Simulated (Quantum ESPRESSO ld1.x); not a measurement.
Results of a calculation; reference values are marked as such.
All-electron atom: Pa IV in [Rn] 5f1 7s1 (not the ground configuration). Level of theory: Dirac Kohn-Sham, revPBE, spin-unpolarised, spherical densities, point nucleus; open shells are shared between the two j in proportion to 2j + 1 (ld1.x of Quantum ESPRESSO 7.5).

Normalised radial functions P(r) = r R(r) (large component), r in bohr:

```
   r/bohr * 6p1/2 (the largest magnitude, 0.895, reaches the edge; | marks zero)
 0.001921                             |*
 0.002625                             |*
 0.003585                             |*
 0.004898                             | *
 0.006692                             | *
 0.009142                             |  *
  0.01249                             |   *
  0.01693                             |    *
  0.02312                             |    *
  0.03159                             |    *
  0.04316                             |  *
  0.05896                           * |
  0.08055                       *     |
     0.11                      *      |
   0.1503                            *|
   0.2054                             |       *
   0.2806                             |        *
   0.3833                           * |
   0.5237              *              |
   0.7154                   *         |
   0.9774                             |          *
    1.335                             |                          *
    1.824                             |                        *
    2.492                             |            *
    3.405                             |   *
    4.651                             |*
    6.354                             *
    8.681                             *
```

6p1/2: eigenvalue -54.862 eV, 4 radial nodes at r = 0.0533, 0.158, 0.367, 0.837 bohr, <r> = 1.64 bohr, 90 % of the charge inside 2.34 bohr.

Time and hardware: the calculation behind this needed 0.84 s (wall time) on one thread (processor not recorded).
